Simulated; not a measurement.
Values are calculated unless marked as measured or tabulated.
The rutherfordium ion Rf2+ inside a hard spherical wall (all orbitals vanish at R), configuration held at [Rn] 5f14 7s2 and not refilled when levels cross. Code: a radial shooting solver on a logarithmic mesh with Libxc functionals. Model: scalar-relativistic Kohn-Sham, LDA (Slater exchange, Perdew-Wang correlation), spin-polarised, spherical densities, finite nucleus; Fermi nuclear charge, rms radius 5.95 fm (estimated from 0.836 A^(1/3) + 0.57 fm). Eigenvalues in eV for spin up, with the zero of energy where the potential of the charges vanishes at infinity; a dash marks a level that is unbound or too diffuse for the functional's potential to be trusted. A positive occupied level is held by the wall or, in an anion where self-interaction has pushed it up, behind a barrier. The pressure on the wall is -dE/dV.

| R (bohr) | E (hartree) | kinetic (hartree) | e(6s) | e(6p) | e(5f) | e(7s) | e(6d, empty) | e(7p, empty) | pressure (GPa) |
|---|---|---|---|---|---|---|---|---|---|
| free | -38441.9382 | 48059.831 | -96.411 | -52.271 | -36.531 | -20.663 | -18.622 | -12.918 | 0 |
| 20 | -38441.9382 | 48059.831 | -96.411 | -52.271 | -36.531 | -20.663 | -18.622 | -12.918 | < 0.0001 |
| 15 | -38441.9382 | 48059.831 | -96.411 | -52.271 | -36.531 | -20.663 | -18.622 | -12.918 | < 0.0001 |
| 12 | -38441.9382 | 48059.831 | -96.411 | -52.271 | -36.531 | -20.663 | -18.622 | -12.918 | < 0.0001 |
| 8 | -38441.9380 | 48059.835 | -96.399 | -52.259 | -36.519 | -20.652 | -18.611 | -12.839 | 0.0176 |
| 6 | -38441.9276 | 48059.951 | -96.134 | -52.006 | -36.253 | -20.351 | -18.362 | -11.829 | 1.22 |
| 5 | -38441.8793 | 48060.338 | -95.432 | -51.346 | -35.545 | -19.295 | -17.620 | -9.267 | 9.15 |
| 3.5 | -38441.2219 | 48064.085 | -91.296 | -47.477 | -31.226 | -8.997 | -11.816 | 9.524 | 240 |
| 3 | -38440.1416 | 48069.621 | -87.012 | -43.178 | -26.512 | 4.552 | -4.782 | 30.575 | 903 |
| 2.5 | -38436.8955 | 48085.034 | -77.574 | -32.524 | -15.832 | 37.711 | 12.025 | 76.865 | 4160 |
| 2 | -38425.4008 | 48133.982 | -53.001 | -1.134 | 10.582 | 127.93 | 58.261 | 191.10 | 24800 |

Cost: 11 timed runs behind this took 0.4 to 0.49 s of wall time each (median 0.45 s), on one thread (processor not recorded).
